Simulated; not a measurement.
Results of a calculation; reference values are marked as such.
All-electron atom: Ne IV in [He] 2s2 2p3. Level of theory: scalar-relativistic Kohn-Sham, HCTH/407, spin-polarised, spherical densities, point nucleus; open shells are filled with parallel spins first (a radial shooting solver on a logarithmic mesh with Libxc functionals).

Normalised radial functions P(r) = r R(r), r in bohr:

```
   r/bohr * 2s up, o 2s down, + 2p down (the largest magnitude, 1.16, reaches the edge; | marks zero, & curves that meet)
 0.007543                             +  &
  0.01022                             +  o*
  0.01385                             +   o*
  0.01863                             +     &
  0.02525                             +      &
  0.03421                             |+       &
  0.04637                             |+        o*
  0.06284                             | +         &
  0.08517                             |   +       o*
   0.1154                             |     +    &
   0.1564                             |      o*+
    0.212                             |&           +
   0.2873                    *o       |                 +
   0.3894          *o                 |                     +
   0.5278   *o                        |                        +
   0.7153  &                          |                       +
   0.9694       o*                    |                   +
    1.314                o*           |            +
     1.78                       o*    |      +
    2.413                           o*| +
```

2s up: eigenvalue -107.46 eV, 1 radial node at r = 0.217 bohr, <r> = 0.784 bohr, 90 % of the charge inside 1.22 bohr. 2s down: eigenvalue -97.827 eV, 1 radial node at r = 0.216 bohr, <r> = 0.817 bohr, 90 % of the charge inside 1.29 bohr. 2p down (empty): eigenvalue -74.164 eV, 0 radial nodes, <r> = 0.792 bohr, 90 % of the charge inside 1.33 bohr.

Time and hardware: the run behind this took 0.07 s of wall time on one thread (processor not recorded).
